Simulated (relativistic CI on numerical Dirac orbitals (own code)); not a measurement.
## Judd-Ofelt analysis for Fm³⁺

Computed by Dirac-Coulomb-Breit CI, KLI orbitals optimised for each configuration, model QED (radiative potential, 1s self-energy scaled to tabulated hydrogen-like ionisation energies), valence Slater integrals scaled by 0.7 (own radial code, finite nucleus).

Configuration 5f11 alone, in intermediate coupling. Take Ω₂ = 6.22, Ω₄ = 4.68, Ω₆ = 2.51 (10⁻²⁰ cm²) and refractive index n = 1.97 as given. A_ED = 64π⁴e²ν³ n(n² + 2)²/[27h(2J + 1)] Σ Ω_λ |U^λ|², in Gaussian units with ν in cm⁻¹, and A_MD is n³ times the free-ion magnetic-dipole rate; a dash marks a rate that is forbidden or under 2 % of the level's free-ion decay.

Emitting level 2D°_5/2 at 18984 cm⁻¹ (radiative decay alone: multiphonon quenching in a host is left out, and the level can lie too high or too low):

| To | ν (cm⁻¹) | U² squared | U⁴ squared | U⁶ squared | Free-ion A(M1) (s⁻¹) |
| --- | --- | --- | --- | --- | --- |
| 4I°_15/2 | 18984 | 0.0000 | 0.0000 | 0.1385 | - |
| 2G°_9/2 | 11405 | 0.1492 | 0.0060 | 0.0019 | - |
| 2H°_11/2 | 9427 | 0.0000 | 0.0430 | 0.1817 | - |
| 2P°_3/2 | 6906 | 0.1161 | 0.0235 | 0.0000 | 0.876 |
| 4I°_13/2 | 6183 | 0.0000 | 0.1931 | 0.1437 | - |

(1) Give the rates, branching ratios and the radiative lifetime.

## Answers

(1) The rates are:

| To | λ (nm) | A_ED (s⁻¹) | A_MD (s⁻¹) | β (%) |
| --- | --- | --- | --- | --- |
| 4I°_15/2 | 527 | 2170 | 0 | 48.2 |
| 2G°_9/2 | 877 | 1300 | 0 | 28.9 |
| 2H°_11/2 | 1061 | 503 | 0 | 11.2 |
| 2P°_3/2 | 1448 | 250 | 6.7 | 5.7 |
| 4I°_13/2 | 1617 | 273 | 0 | 6.1 |

τ_rad = 2.22e-04 s. Computed level positions enter as ν³, so measured ones would change the rates. For the strongest line (527 nm) and an assumed effective width Δλ = 8.3 nm (300 cm⁻¹), the Füchtbauer-Ladenburg formula σ = λ⁴A/(8πcn²Δλ) gives a peak emission cross-section of 0.69 × 10⁻²⁰ cm².

Run time: the calculation behind this took 0.47 s on one thread (processor not recorded).
